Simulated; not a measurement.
Reactions of C₃H₆AlF (`C[C]([AlH2])=CF`).

Isolated molecules relaxed with PBE0-D4/def2-TZVP; ΔE leaves out vibrations. CBS: MP2 limit from def2 TZ/QZ plus the TZ coupled-cluster correction, frozen cores. This one scheme is used for every species. Double bonds are as drawn, so ΔE can hold a change between cis and trans. DFT in def2-TZVPP. B3LYP here is the variant with VWN-RPA as its local correlation; programs differ in this. For Br, Ga outer-core shells are correlated without core-valence functions, which leaves a few kJ/mol of doubt a bond. Scalar relativity is left out up to krypton. One conformer a species, not always the lowest.

```json
{"reaction": "`C/[C]([AlH2])=C\\F` + `N[Si](F)(F)F` → `CN[Si](F)(F)F` + `F/C=[CH]/[AlH2]`", "CCSD/CBS(def2) (kcal/mol)": "9.5", "HF/CBS(def2) (kcal/mol)": "7.3", "B3LYP-D4 (kcal/mol)": "8.9", "r2SCAN-D4 (kcal/mol)": "10.0", "CCSD(T)/CBS(def2) (kcal/mol)": "9.8"}
{"reaction": "`C/[C]([AlH2])=C\\F` + `[SiH3]OCCCl` → `[AlH2][O]CCCl` + `C/C([SiH3])=C\\F`", "CCSD/CBS(def2) (kcal/mol)": "-10.1", "HF/CBS(def2) (kcal/mol)": "-8.3", "B3LYP-D4 (kcal/mol)": "-10.4", "r2SCAN-D4 (kcal/mol)": "-10.4", "CCSD(T)/CBS(def2) (kcal/mol)": "-10.2"}
{"reaction": "`C/[C]([AlH2])=C\\F` + `[NH2][AlH2]` → `[AlH2][NH][AlH2]` + `C/C=C\\F`", "CCSD/CBS(def2) (kcal/mol)": "-20.5", "HF/CBS(def2) (kcal/mol)": "-22.1", "B3LYP-D4 (kcal/mol)": "-19.7", "r2SCAN-D4 (kcal/mol)": "-19.3", "CCSD(T)/CBS(def2) (kcal/mol)": "-20.0"}
{"reaction": "`C/[C]([AlH2])=C\\F` + `C/C(Br)=C\\F` → `C/C(Br)=[CH]\\[AlH2]` + `C/C(F)=C\\F`", "CCSD/CBS(def2) (kcal/mol)": "-0.8", "HF/CBS(def2) (kcal/mol)": "-0.8", "B3LYP-D4 (kcal/mol)": "-1.3", "r2SCAN-D4 (kcal/mol)": "-1.3", "CCSD(T)/CBS(def2) (kcal/mol)": "-0.8"}
{"reaction": "`C/[C]([AlH2])=C\\F` + `NCN` → `NC[NH][AlH2]` + `C/C=C\\F`", "CCSD/CBS(def2) (kcal/mol)": "-20.6", "HF/CBS(def2) (kcal/mol)": "-21.3", "B3LYP-D4 (kcal/mol)": "-20.5", "r2SCAN-D4 (kcal/mol)": "-19.9", "CCSD(T)/CBS(def2) (kcal/mol)": "-20.3"}
{"reaction": "`C/[C]([AlH2])=C\\F` + HCl → `[AlH2][Cl]` + `C/C=C\\F`", "CCSD/CBS(def2) (kcal/mol)": "-37.6", "HF/CBS(def2) (kcal/mol)": "-41.4", "B3LYP-D4 (kcal/mol)": "-36.3", "r2SCAN-D4 (kcal/mol)": "-36.5", "CCSD(T)/CBS(def2) (kcal/mol)": "-36.6"}
{"reaction": "`C/[C]([AlH2])=C\\F` + `CB[SiH2][SiH2]Cl` → `CB[SiH2][SiH2][AlH2]` + `C/C(Cl)=C/F`", "CCSD/CBS(def2) (kcal/mol)": "38.4", "HF/CBS(def2) (kcal/mol)": "44.9", "B3LYP-D4 (kcal/mol)": "37.5", "r2SCAN-D4 (kcal/mol)": "35.9", "CCSD(T)/CBS(def2) (kcal/mol)": "37.2"}
{"reaction": "`C/[C]([AlH2])=C\\F` + `C[O][GaH2]` → `[AlH2][O][GaH2]` + `CC(C)=CF`", "CCSD/CBS(def2) (kcal/mol)": "-50.9", "HF/CBS(def2) (kcal/mol)": "-52.4", "B3LYP-D4 (kcal/mol)": "-48.6", "r2SCAN-D4 (kcal/mol)": "-48.9", "CCSD(T)/CBS(def2) (kcal/mol)": "-50.2"}
{"reaction": "`C/[C]([AlH2])=C\\F` + `C[SiH2]CF` → `C[SiH2][CH2][AlH2]` + `C/C(F)=C\\F`", "CCSD/CBS(def2) (kcal/mol)": "-5.9", "HF/CBS(def2) (kcal/mol)": "-4.7", "B3LYP-D4 (kcal/mol)": "-5.4", "r2SCAN-D4 (kcal/mol)": "-6.9", "CCSD(T)/CBS(def2) (kcal/mol)": "-5.9"}
{"reaction": "`C/[C]([AlH2])=C\\F` + `OC[SiH](F)F` → `F[SiH](F)C[O][AlH2]` + `C/C=C\\F`", "CCSD/CBS(def2) (kcal/mol)": "-31.1", "HF/CBS(def2) (kcal/mol)": "-34.0", "B3LYP-D4 (kcal/mol)": "-31.2", "r2SCAN-D4 (kcal/mol)": "-29.6", "CCSD(T)/CBS(def2) (kcal/mol)": "-30.3"}
```

Largest T1 diagnostic: 0.015, for `C[O][GaH2]`.

Wall-clock times of runs on species here (2 to 15 atoms): PBE0-D4/def2-TZVPP single point (27 runs), 0.2 to 6 s each on 2 to 4 threads; B3LYP-D4/def2-TZVPP single point (27 runs), 0.25 to 9.5 s each on 2 to 4 threads; r2SCAN-D4/def2-TZVPP single point (27 runs), 0.6 to 9 s each on 2 to 4 threads; PBE0-D4/def2-TZVP relaxation (27 runs), 0.65 s to 1.9 min each on 2 to 4 threads, plus one NVIDIA H100 GPU for one of the runs; CCSD(T)/def2-TZVPP single point (27 runs), 0.25 s to 20 min each on 2 to 4 threads, plus one NVIDIA H100 GPU for 2 of the runs; PBE0-D4/def2-TZVP vibrational analysis (16 runs), 1.5 s to 5.3 min each on 2 to 4 threads. They ran on various AMD EPYC, Arm Neoverse and Intel Xeon processors (where recorded). Some hosts and some GPUs were shared, and the program was a development build.
